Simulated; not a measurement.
All-electron atom: Np81+ in [Ne] 3s2 (the NIST ground configuration).

Calculated with a radial shooting solver on a logarithmic mesh with Libxc functionals: non-relativistic Kohn-Sham, LDA (Slater exchange, Perdew-Wang correlation), spin-unpolarised, spherical densities, point nucleus; relativity is left out, which matters for an element this heavy.

Energy parts (Ry):
total: -34573.5130
kinetic: 34570.7800
electron-nucleus: -71045.3480
Hartree: 2212.9271
exchange-correlation: -311.8721

Orbitals (lengths in bohr, moments of r in powers of bohr; r(max) is where P^2 peaks):
| orbital | occ. | eigenvalue (Ry) | r(max) | <1/r> |
|---|---|---|---|---|
| 1s | 2 | -8122.620 | 0.01080 | 92.44 |
| 2s | 2 | -1855.121 | 0.05799 | 22.25 |
| 2p | 6 | -1821.444 | 0.04480 | 22.24 |
| 3s | 2 | -789.7435 | 0.1492 | 9.572 |
| 3p | 0 | -777.4381 | 0.1387 | 9.533 |
| 4s | 0 | -434.5454 | 0.2861 | 5.305 |

The highest occupied level is 3s at -10745.0 eV. The density falls to 0.001 e/bohr^3 at r = 0.44 bohr. Virial ratio -V/T = 2.00008. For comparison, the ionisation energy in NIST's Atomic Spectra Database is 12320 eV (theoretical). In exact Kohn-Sham theory the highest level is minus the ionisation energy; the functional's error, spin-orbit coupling or QED terms that a run lacks, the filling of open shells and the uncertainty of a tabulated value can all part the two. Summed over all electrons, <r^2> = 0.08905 bohr^2, which gives a Langevin (diamagnetic) susceptibility term of -0.0705 x 10^-6 cm^3/mol. The electron density at the nucleus is 5.806e+05 e/bohr^3.

The calculation behind this took 0.04 s of wall time on one thread (processor not recorded).
